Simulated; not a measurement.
Process, species as SMILES: COB(O)O [methoxyboronic acid] -> [CH2]OB(O)O + H atom (the C-H bond at the site shown breaks; other sites are not compared here)
Geometries: B3LYP-D3(BJ)/def2-TZVP minima from the program, one conformer each, not searched for the lowest.

Wanted: bond dissociation energy (electronic energy difference), in eV. Cores are frozen in the correlated levels unless marked. Open shells are spin-unrestricted. No spin-orbit coupling. Non-relativistic. CBS(X,Y): correlation extrapolated as X^-3; Hartree-Fock from the larger set.

```json
[
 {"level": "B3LYP-D4/def2-TZVPD", "program": "unnamed code + dftd4", "bond dissociation energy (eV)": "4.63"}
]
```

### Question
Predict the CCSD(T)/CBS(cc-pVTZ,cc-pVQZ) result.

### Answer
4.77 eV, so B3LYP-D4/def2-TZVPD differs from it by -0.14 eV.
